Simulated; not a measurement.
Reaction (ligand exchange at a Ge–N bond): `B[N]([GeH3])CC` + `O[SiH2]S` → `S[SiH2][O][GeH3]` + `BNCC`

Gas-phase electronic energies from the program, PBE0-D4/def2-TZVP geometries. CBS: MP2 limit from def2 TZ/QZ plus the TZ coupled-cluster correction, frozen cores. Functionals use def2-TZVPP. For Ge outer-core shells are correlated without core-valence functions, which leaves a few kJ/mol of doubt a bond. Scalar relativity is left out up to krypton. Each species was taken in one conformer, which may not be the lowest.

Task: Is it downhill or uphill in electronic energy at CCSD(T)/CBS, and by how much? (Estimate.)

Result: the program gave: Downhill: ΔE = -38.5 kJ/mol.

Task: What do these levels give: revPBE-D4, B97M-V, r2SCANh-D4, r2SCAN0-D4, PBE-QIDH, BLYP? (Estimate.)

Result: Computed: revPBE-D4 -37.5, B97M-V -47.3, r2SCANh-D4 -44.5, r2SCAN0-D4 -44.7, PBE-QIDH -41.6, BLYP -50.2 kJ/mol.

Largest T1 diagnostic among the species: 0.012.

The D4 term adds +4.2 kJ/mol with B3LYP and +2.2 kJ/mol with PBE0; it sums over pairs of atoms, weighted by their polarisabilities, and B3LYP, whose exchange is more repulsive, gets the larger term. Leaving LDA and LC-ωPBE aside and taking each functional with its dispersion term where it has one, the values, not all of them listed here, spread over 13.1 kJ/mol, from BHLYP-D4 to revPBE-D4. LDA lies +7.6 kJ/mol from PBE without D4.

B3LYP here is the variant with VWN-RPA as its local correlation; programs differ in this.

Wall-clock times of runs on species here (7 to 15 atoms): revPBE-D4/def2-TZVPP single point (4 runs), 1.1 to 4.9 s each on 2 to 4 threads, plus one NVIDIA H100 GPU for one of the runs; PBE0-D4/def2-TZVP vibrational analysis (4 runs), 80 s to 2.9 min each on 2 to 4 threads, plus one NVIDIA H100 GPU for one of the runs. They ran on various AMD EPYC and Intel Xeon processors (where recorded). Some hosts and some GPUs were shared with other jobs. The program was a development build.
